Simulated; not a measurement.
Stepwise reaction of `Cl[SiH2]C[SiH2]Cl` with ammonia, as a gas-phase model of exchange steps in deposition or etching. ΔE in kJ/mol.

Gas-phase electronic energies from the program, PBE0-D4/def2-TZVP geometries. CCSD(T)/CBS is the MP2 limit (def2-TZVPP, def2-QZVPP) plus CCSD(T) − MP2 in def2-TZVPP, frozen cores. This one scheme is used for every species. Functionals use def2-TZVPP. B3LYP here is the variant with VWN-RPA as its local correlation; programs differ in this. Each species was taken in one conformer, which may not be the lowest.

```csv
step,reaction,PBE-D4,B3LYP-D4,ωB97M-V,CCSD(T)/CBS
1,`Cl[SiH2]C[SiH2]Cl` + NH₃ → `N[SiH2]C[SiH2]Cl` + HCl,54.4,50.5,51.2,51.8
2,`N[SiH2]C[SiH2]Cl` + NH₃ → `N[SiH2]C[SiH2]N` + HCl,48.9,46.2,47.3,49.2
```

Question: By hand: ΔE of the 2 steps together at CCSD(T)/CBS.

Answer: (51.8) + (49.2) = 101.0 kJ/mol, or 50.5 kJ/mol a step.

In ΔE the steps differ by no more than 2.6 kJ/mol. All are uphill at CCSD(T)/CBS. PBE-D4 differs from CCSD(T)/CBS by -0.3 to 2.6 kJ/mol a step. Isolated molecules leave out the surface, adducts and barriers. Largest T1 diagnostic: 0.010.

Wall-clock times of runs on species here: PBE0-D4/def2-TZVP relaxation (5 runs), 0.65 to 46 s each. They ran on 2 to 4 threads of AMD EPYC 7R13 or Arm Neoverse V1 (where recorded), plus one NVIDIA H100 GPU for 2 of the runs. Some shared hosts and GPUs; development build.
